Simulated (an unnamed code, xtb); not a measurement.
System: InF, charge 0, multiplicity 1. SMILES: [F][In]

Atoms: In1, F2. Bonds: In1-F2.

Optimised bond lengths (Å) and angles (degrees) at several levels: GFN1-xTB with xtb; HF/def2-TZVP with the unnamed code; SVWN5/def2-TZVP with the unnamed code; PBE/def2-TZVP with the unnamed code; B3LYP-D3(BJ)/def2-TZVP with the unnamed code; PBE0/def2-TZVP with the unnamed code; wB97X-V/def2-TZVP with the unnamed code.

```tsv
coordinate	GFN1-xTB	HF/def2-TZVP	SVWN5/def2-TZVP	PBE/def2-TZVP	B3LYP-D3(BJ)/def2-TZVP	PBE0/def2-TZVP	wB97X-V/def2-TZVP
In1-F2	?	1.976	1.982	2.020	2.011	1.994	1.992
```

Task: Complete the blanks.

Result: 
- In1-F2, GFN1-xTB: 2.096
